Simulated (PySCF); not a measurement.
PySCF input for Al(Me)(PH2)2 (CH7AlP2), SMILES [PH2][Al]([PH2])[CH3], PBE/def2-TZVP. Geometry: ωB97X-D3(BJ)/def2-SVP. Other conformers were not sampled.

```python
import numpy as np
from pyscf import gto, scf, dft, lo
from pyscf.data import radii
from pyscf.prop.polarizability import rks as pol

mol = gto.M(
    atom='''
    Al    0.00703814    0.39150151   -0.00000000
    C     0.00148286    2.34600198    0.00000001
    H     1.03878294    2.72729485    0.00000001
    H    -0.49255420    2.76267383    0.89334083
    H    -0.49255419    2.76267383   -0.89334082
    P    -0.11543088   -0.79646932    1.98683114
    H     0.82414882    0.02896769    2.67031483
    H     0.83028062   -1.79101484    1.60640878
    P    -0.11543088   -0.79646932   -1.98683114
    H     0.83028062   -1.79101484   -1.60640878
    H     0.82414882    0.02896769   -2.67031483
    ''',
    basis='def2-TZVP',
    charge=0,
    spin=0,
    symmetry=True,
    max_memory=1600,
    verbose=4,
)
mf = dft.RKS(mol, xc='pbe').density_fit(auxbasis='def2-universal-jkfit')
mf.grids.level = 3
mf.conv_tol = 1e-10
mf.max_cycle = 100
mf.kernel()
mf.analyze()

# [left out here: the lines that compute and print the populations, bond orders and multipoles]
```

It prints:

```
PySCF version 2.14.0

[INPUT] verbose = 4
[INPUT] num. atoms = 11
[INPUT] num. electrons = 56
[INPUT] charge = 0
[INPUT] spin (= nelec alpha-beta = 2S) = 0
[INPUT] symmetry True subgroup None
[INPUT] Mole.unit = angstrom
[INPUT] Symbol           X                Y                Z      unit          X                Y                Z       unit  Magmom
[INPUT]  1 Al     0.007038140000   0.391501510000   0.000000000000 AA    0.013300157026   0.739830631254   0.000000000000 Bohr   0.0
[INPUT]  2 C      0.001482860000   2.346001980000   0.000000010000 AA    0.002802199281   4.433301229887   0.000000018897 Bohr   0.0
[INPUT]  3 H      1.038782940000   2.727294850000   0.000000010000 AA    1.963015259471   5.153840327437   0.000000018897 Bohr   0.0
[INPUT]  4 H     -0.492554200000   2.762673830000   0.893340830000 AA   -0.930792539504   5.220696910203   1.688169504592 Bohr   0.0
[INPUT]  5 H     -0.492554190000   2.762673830000  -0.893340820000 AA   -0.930792520607   5.220696910203  -1.688169485694 Bohr   0.0
[INPUT]  6 P     -0.115430880000  -0.796469320000   1.986831140000 AA   -0.218132749518  -1.505108881419   3.754566710357 Bohr   0.0
[INPUT]  7 H      0.824148820000   0.028967690000   2.670314830000 AA    1.557415555683   0.054741000561   5.046163695065 Bohr   0.0
[INPUT]  8 H      0.830280620000  -1.791014840000   1.606408780000 AA    1.569002978334  -3.384527532632   3.035672638297 Bohr   0.0
[INPUT]  9 P     -0.115430880000  -0.796469320000  -1.986831140000 AA   -0.218132749518  -1.505108881419  -3.754566710357 Bohr   0.0
[INPUT] 10 H      0.830280620000  -1.791014840000  -1.606408780000 AA    1.569002978334  -3.384527532632  -3.035672638297 Bohr   0.0
[INPUT] 11 H      0.824148820000   0.028967690000  -2.670314830000 AA    1.557415555683   0.054741000561  -5.046163695065 Bohr   0.0

nuclear repulsion = 239.777673240983
point group symmetry = Cs
symmetry origin: [3.37451115e-10 4.04941300e-09 2.69960879e-09]
[...]
MO #139 (A" #59), energy= 2.02331412236983 occ= 0
MO #140 (A" #60), energy= 2.07582734890614 occ= 0
MO #141 (A' #81), energy= 2.07842996453151 occ= 0
MO #142 (A' #82), energy= 2.1561804906402 occ= 0
MO #143 (A' #83), energy= 2.22857962147973 occ= 0
MO #144 (A" #61), energy= 2.28097286053129 occ= 0
MO #145 (A' #84), energy= 2.29822833472211 occ= 0
MO #146 (A" #62), energy= 2.33621414513685 occ= 0
MO #147 (A' #85), energy= 2.37792694287795 occ= 0
MO #148 (A" #63), energy= 2.38105241989315 occ= 0
MO #149 (A' #86), energy= 2.45992843884554 occ= 0
MO #150 (A" #64), energy= 2.46290020296417 occ= 0
MO #151 (A' #87), energy= 2.49890640011267 occ= 0
MO #152 (A" #65), energy= 2.51667904744675 occ= 0
MO #153 (A" #66), energy= 2.55565168132155 occ= 0
MO #154 (A' #88), energy= 2.58329880663207 occ= 0
MO #155 (A' #89), energy= 2.69614037916836 occ= 0
MO #156 (A" #67), energy= 2.71852073088081 occ= 0
MO #157 (A" #68), energy= 2.73268320142096 occ= 0
MO #158 (A' #90), energy= 2.75477219141297 occ= 0
MO #159 (A' #91), energy= 2.78967347027119 occ= 0
MO #160 (A' #92), energy= 3.07086472619362 occ= 0
MO #161 (A' #93), energy= 3.08209129722864 occ= 0
MO #162 (A" #69), energy= 3.10548953673128 occ= 0
MO #163 (A' #94), energy= 3.16786666568177 occ= 0
MO #164 (A" #70), energy= 3.21030213054837 occ= 0
MO #165 (A" #71), energy= 3.24040694321191 occ= 0
MO #166 (A' #95), energy= 3.44381709877777 occ= 0
MO #167 (A' #96), energy= 3.48355844468383 occ= 0
MO #168 (A" #72), energy= 3.48804793276519 occ= 0
MO #169 (A" #73), energy= 4.1241667294554 occ= 0
MO #170 (A' #97), energy= 4.14008268331636 occ= 0
MO #171 (A' #98), energy= 4.23688296793828 occ= 0
MO #172 (A' #99), energy= 7.16414514535672 occ= 0
MO #173 (A" #74), energy= 7.18215041963712 occ= 0
MO #174 (A' #100), energy= 7.19180851894054 occ= 0
MO #175 (A" #75), energy= 7.22575156375335 occ= 0
MO #176 (A' #101), energy= 7.24229507580186 occ= 0
MO #177 (A" #76), energy= 7.32178774442243 occ= 0
MO #178 (A' #102), energy= 7.83600685820009 occ= 0
MO #179 (A' #103), energy= 9.06170130938693 occ= 0
MO #180 (A" #77), energy= 9.39029514951389 occ= 0
MO #181 (A' #104), energy= 9.42737887321823 occ= 0
MO #182 (A" #78), energy= 13.8247839410872 occ= 0
MO #183 (A' #105), energy= 13.9104790576751 occ= 0
MO #184 (A' #106), energy= 21.8846337759373 occ= 0
 ** Mulliken pop on meta-lowdin orthogonal AOs  **
 ** Mulliken pop  **
pop of  0 Al 1s           1.99997
pop of  0 Al 2s           1.99949
pop of  0 Al 3s           0.95498
pop of  0 Al 4s           0.00389
pop of  0 Al 5s           0.00022
pop of  0 Al 2px          1.99964
pop of  0 Al 2py          1.99974
pop of  0 Al 2pz          1.99971
pop of  0 Al 3px          0.24620
pop of  0 Al 3py          0.58381
pop of  0 Al 3pz          0.56994
pop of  0 Al 4px          0.00153
pop of  0 Al 4py          0.00684
pop of  0 Al 4pz          0.00851
pop of  0 Al 5px          0.00029
pop of  0 Al 5py          0.00060
pop of  0 Al 5pz          0.00083
pop of  0 Al 6px          0.00008
pop of  0 Al 6py          0.00027
pop of  0 Al 6pz          0.00018
pop of  0 Al 3dxy         0.00296
pop of  0 Al 3dyz         0.00527
pop of  0 Al 3dz^2        0.00347
pop of  0 Al 3dxz         0.00549
pop of  0 Al 3dx2-y2      0.00228
pop of  0 Al 4dxy         0.00053
pop of  0 Al 4dyz         0.00201
pop of  0 Al 4dz^2        0.00131
pop of  0 Al 4dxz         0.00050
pop of  0 Al 4dx2-y2      0.00038
pop of  0 Al 4f-3         0.00013
pop of  0 Al 4f-2         0.00020
pop of  0 Al 4f-1         0.00119
pop of  0 Al 4f+0         0.00036
pop of  0 Al 4f+1         0.00058
pop of  0 Al 4f+2         0.00018
pop of  0 Al 4f+3         0.00035
pop of  1 C 1s            1.99985
pop of  1 C 2s            1.09174
pop of  1 C 3s            0.00112
pop of  1 C 4s            0.00278
pop of  1 C 5s            0.00025
pop of  1 C 2px           1.12237
pop of  1 C 2py           1.28822
pop of  1 C 2pz           1.12835
pop of  1 C 3px           0.00069
pop of  1 C 3py           0.00252
pop of  1 C 3pz           0.00142
pop of  1 C 4px           0.00004
pop of  1 C 4py           0.00005
pop of  1 C 4pz           0.00040
pop of  1 C 3dxy          0.00007
pop of  1 C 3dyz          0.00022
pop of  1 C 3dz^2         0.00069
pop of  1 C 3dxz          0.00062
pop of  1 C 3dx2-y2       0.00047
pop of  1 C 4dxy          0.00042
pop of  1 C 4dyz          0.00046
pop of  1 C 4dz^2         0.00009
pop of  1 C 4dxz          0.00011
pop of  1 C 4dx2-y2       0.00009
pop of  1 C 4f-3          0.00051
pop of  1 C 4f-2          0.00002
pop of  1 C 4f-1          0.00040
pop of  1 C 4f+0          0.00001
pop of  1 C 4f+1          0.00083
pop of  1 C 4f+2          0.00001
pop of  1 C 4f+3          0.00008
pop of  2 H 1s            0.85667
pop of  2 H 2s            0.00335
pop of  2 H 3s            0.00216
pop of  2 H 2px           0.00042
pop of  2 H 2py           0.00034
pop of  2 H 2pz           0.00005
pop of  3 H 1s            0.86055
pop of  3 H 2s            0.00376
pop of  3 H 3s            0.00224
pop of  3 H 2px           0.00014
pop of  3 H 2py           0.00030
pop of  3 H 2pz           0.00034
pop of  4 H 1s            0.86055
pop of  4 H 2s            0.00376
pop of  4 H 3s            0.00224
pop of  4 H 2px           0.00014
pop of  4 H 2py           0.00030
pop of  4 H 2pz           0.00034
pop of  5 P 1s            1.99997
pop of  5 P 2s            1.99808
pop of  5 P 3s            1.58245
pop of  5 P 4s            0.00241
pop of  5 P 5s            0.00026
pop of  5 P 2px           1.99978
pop of  5 P 2py           1.99975
pop of  5 P 2pz           1.99977
pop of  5 P 3px           1.32457
pop of  5 P 3py           1.04564
pop of  5 P 3pz           1.25152
pop of  5 P 4px           0.00305
pop of  5 P 4py           0.00674
pop of  5 P 4pz           0.00463
pop of  5 P 5px           0.00033
pop of  5 P 5py           0.00053
pop of  5 P 5pz           0.00047
pop of  5 P 6px           0.00014
pop of  5 P 6py           0.00013
pop of  5 P 6pz           0.00012
pop of  5 P 3dxy          0.00919
pop of  5 P 3dyz          0.00523
pop of  5 P 3dz^2         0.00412
pop of  5 P 3dxz          0.00545
pop of  5 P 3dx2-y2       0.00176
pop of  5 P 4dxy          0.00120
pop of  5 P 4dyz          0.00052
pop of  5 P 4dz^2         0.00051
pop of  5 P 4dxz          0.00062
pop of  5 P 4dx2-y2       0.00015
pop of  5 P 4f-3          0.00003
pop of  5 P 4f-2          0.00046
pop of  5 P 4f-1          0.00036
pop of  5 P 4f+0          0.00007
pop of  5 P 4f+1          0.00003
pop of  5 P 4f+2          0.00010
pop of  5 P 4f+3          0.00031
pop of  6 H 1s            0.95396
pop of  6 H 2s            0.00453
pop of  6 H 3s            0.00105
pop of  6 H 2px           0.00173
pop of  6 H 2py           0.00111
pop of  6 H 2pz           0.00109
pop of  7 H 1s            0.95325
pop of  7 H 2s            0.00461
pop of  7 H 3s            0.00107
pop of  7 H 2px           0.00176
pop of  7 H 2py           0.00164
pop of  7 H 2pz           0.00052
pop of  8 P 1s            1.99997
pop of  8 P 2s            1.99808
pop of  8 P 3s            1.58245
pop of  8 P 4s            0.00241
pop of  8 P 5s            0.00026
pop of  8 P 2px           1.99978
pop of  8 P 2py           1.99975
pop of  8 P 2pz           1.99977
pop of  8 P 3px           1.32457
pop of  8 P 3py           1.04564
pop of  8 P 3pz           1.25152
pop of  8 P 4px           0.00305
pop of  8 P 4py           0.00674
pop of  8 P 4pz           0.00463
pop of  8 P 5px           0.00033
pop of  8 P 5py           0.00053
pop of  8 P 5pz           0.00047
pop of  8 P 6px           0.00014
pop of  8 P 6py           0.00013
pop of  8 P 6pz           0.00012
pop of  8 P 3dxy          0.00919
pop of  8 P 3dyz          0.00523
pop of  8 P 3dz^2         0.00412
pop of  8 P 3dxz          0.00545
pop of  8 P 3dx2-y2       0.00176
pop of  8 P 4dxy          0.00120
pop of  8 P 4dyz          0.00052
pop of  8 P 4dz^2         0.00051
pop of  8 P 4dxz          0.00062
pop of  8 P 4dx2-y2       0.00015
pop of  8 P 4f-3          0.00003
pop of  8 P 4f-2          0.00046
pop of  8 P 4f-1          0.00036
pop of  8 P 4f+0          0.00007
pop of  8 P 4f+1          0.00003
pop of  8 P 4f+2          0.00010
pop of  8 P 4f+3          0.00031
pop of  9 H 1s            0.95325
pop of  9 H 2s            0.00461
pop of  9 H 3s            0.00107
pop of  9 H 2px           0.00176
pop of  9 H 2py           0.00164
pop of  9 H 2pz           0.00052
pop of  10 H 1s           0.95396
pop of  10 H 2s           0.00453
pop of  10 H 3s           0.00105
pop of  10 H 2px          0.00173
pop of  10 H 2py          0.00111
pop of  10 H 2pz          0.00109
 [note: PySCF takes these on meta-Lowdin orbitals]
 ** Mulliken atomic charges  **
charge of    0Al =      0.59608
charge of    1C =     -0.64489
charge of    2H =      0.13701
charge of    3H =      0.13267
charge of    4H =      0.13267
charge of    5P =     -0.25045
charge of    6H =      0.03653
charge of    7H =      0.03714
charge of    8P =     -0.25045
charge of    9H =      0.03714
charge of   10H =      0.03653
Dipole moment(X, Y, Z, Debye):  1.10274,  1.08507, -0.00000
Mulliken charges [ 0.3818 -0.5562  0.1386  0.1429  0.1429 -0.291   0.0828  0.0832 -0.291
  0.0832  0.0828] spin [0. 0. 0. 0. 0. 0. 0. 0. 0. 0. 0.]
lowdin charges [-0.2091 -0.5093  0.1449  0.1406  0.1406  0.0627  0.0426  0.0409  0.0627
  0.0409  0.0426] spin [0. 0. 0. 0. 0. 0. 0. 0. 0. 0. 0.]
meta_lowdin charges [ 0.5961 -0.6449  0.137   0.1327  0.1327 -0.2505  0.0365  0.0371 -0.2505
  0.0371  0.0365] spin [0. 0. 0. 0. 0. 0. 0. 0. 0. 0. 0.]
IAO charges [ 0.6913 -0.8042  0.1646  0.161   0.161  -0.213   0.0126  0.0136 -0.213
  0.0136  0.0126] spin [0. 0. 0. 0. 0. 0. 0. 0. 0. 0. 0.]
bond order Al1-C2: Mayer 0.970, Wiberg (Lowdin) 1.204
bond order Al1-H3: Mayer 0.030, Wiberg (Lowdin) 0.119
bond order C2-H3: Mayer 0.933, Wiberg (Lowdin) 0.881
bond order Al1-H4: Mayer 0.015, Wiberg (Lowdin) 0.111
bond order C2-H4: Mayer 0.939, Wiberg (Lowdin) 0.887
bond order Al1-H5: Mayer 0.015, Wiberg (Lowdin) 0.111
bond order C2-H5: Mayer 0.939, Wiberg (Lowdin) 0.887
bond order Al1-P6: Mayer 1.080, Wiberg (Lowdin) 1.451
bond order Al1-H7: Mayer 0.029, Wiberg (Lowdin) 0.117
bond order P6-H7: Mayer 0.928, Wiberg (Lowdin) 0.939
bond order Al1-H8: Mayer 0.029, Wiberg (Lowdin) 0.113
bond order P6-H8: Mayer 0.930, Wiberg (Lowdin) 0.943
bond order Al1-P9: Mayer 1.080, Wiberg (Lowdin) 1.451
bond order Al1-H10: Mayer 0.029, Wiberg (Lowdin) 0.113
bond order P9-H10: Mayer 0.930, Wiberg (Lowdin) 0.943
bond order Al1-H11: Mayer 0.029, Wiberg (Lowdin) 0.117
bond order P9-H11: Mayer 0.928, Wiberg (Lowdin) 0.939
dipole / D [ 1.1027  1.0851 -0.    ] traceless quadrupole (Buckingham) / D A [[ 3.9092 -2.4474  0.    ]
 [-2.4474  1.6707 -0.    ]
 [ 0.     -0.     -5.5799]]
ESP charges [ 0.5789 -0.4908  0.0784  0.1172  0.1172 -0.3085  0.0537  0.0543 -0.3085
  0.0543  0.0537]
Isotropic polarizability 99.5130623408
Polarizability anisotropy 40.7264555374
```

Self-consistency was reached.

Cost: very roughly 50 core-seconds.
